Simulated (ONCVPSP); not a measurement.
How hard is this Mo (Z = 42) ONCV potential?

ONCVPSP 4.0.1 input, shortened (lines: element, Z, core and valence counts, functional; n l f; lmax; l rc ep ncon nbas qcut; lloc lpopt rc5 dvloc0; l nproj debl; icmod fcfact rcfact), Wu-Cohen, fully relativistic:

```
  Mo 42.00    6    3  -118130      upf
    1    0    2.00
    2    0    2.00
    2    1    6.00
    3    0    2.00
    3    1    6.00
    3    2   10.00
    4    0    2.00
    4    1    6.00
    4    2    4.00
    2
    0    1.55    0.00    4    7    8.00
    1    1.80    0.00    4    8    9.00
    2    2.55    0.00    5    9    5.20
    4    5    1.05    0.00
    0    3    3.50
    1    2    2.50
    2    2    1.40
    1    0.30    0.00
```

Open shells are filled in proportion to 2j + 1.

Question: For each optimised wave give the share of its norm inside rc, the residual kinetic energy above qcut (Ha) and the cutoffs (Ha) for errors of 10, 1, 0.1 and 0.01 mHa per electron.

Answer:

```json
{"wave": "4s", "norm inside rc": "0.879", "residual KE": "3.0e-06", "10 mHa": "18.4", "1 mHa": "23.3", "0.1 mHa": "27.1", "0.01 mHa": "30.4"}
{"wave": "s projector 2", "norm inside rc": "0.044", "residual KE": "4.8e-06", "10 mHa": "15.5", "1 mHa": "22.1", "0.1 mHa": "26.8", "0.01 mHa": "30.9"}
{"wave": "s projector 3", "norm inside rc": "0.056", "residual KE": "5.4e-05", "10 mHa": "19.3", "1 mHa": "25.9", "0.1 mHa": "30.9", "0.01 mHa": "44.0"}
{"wave": "4p j=3/2", "norm inside rc": "0.891", "residual KE": "1.6e-08", "10 mHa": "9.0", "1 mHa": "18.8", "0.1 mHa": "25.6", "0.01 mHa": "30.2"}
{"wave": "p projector 2 j=3/2", "norm inside rc": "0.062", "residual KE": "3.3e-08", "10 mHa": "8.0", "1 mHa": "15.2", "0.1 mHa": "25.6", "0.01 mHa": "31.1"}
{"wave": "4p j=1/2", "norm inside rc": "0.904", "residual KE": "1.5e-08", "10 mHa": "9.5", "1 mHa": "14.7", "0.1 mHa": "25.0", "0.01 mHa": "29.8"}
{"wave": "p projector 2 j=1/2", "norm inside rc": "0.064", "residual KE": "3.5e-08", "10 mHa": "8.4", "1 mHa": "11.9", "0.1 mHa": "25.2", "0.01 mHa": "31.0"}
{"wave": "4d j=5/2", "norm inside rc": "0.869", "residual KE": "2.7e-04", "10 mHa": "10.0", "1 mHa": "12.2", "0.1 mHa": "21.1", "0.01 mHa": "44.0"}
{"wave": "d projector 2 j=5/2", "norm inside rc": "0.157", "residual KE": "7.3e-04", "10 mHa": "10.4", "1 mHa": "13.3", "0.1 mHa": "28.9", "0.01 mHa": "53.5"}
{"wave": "4d j=3/2", "norm inside rc": "0.874", "residual KE": "2.9e-04", "10 mHa": "10.1", "1 mHa": "12.3", "0.1 mHa": "24.2", "0.01 mHa": "44.2"}
{"wave": "d projector 2 j=3/2", "norm inside rc": "0.159", "residual KE": "7.7e-04", "10 mHa": "10.4", "1 mHa": "13.4", "0.1 mHa": "29.7", "0.01 mHa": "53.8"}
```

The occupied waves need 23 Ha and 27 Ha for 1 and 0.1 mHa.

The ONCVPSP run behind this took 7 s on one thread (processor not recorded).
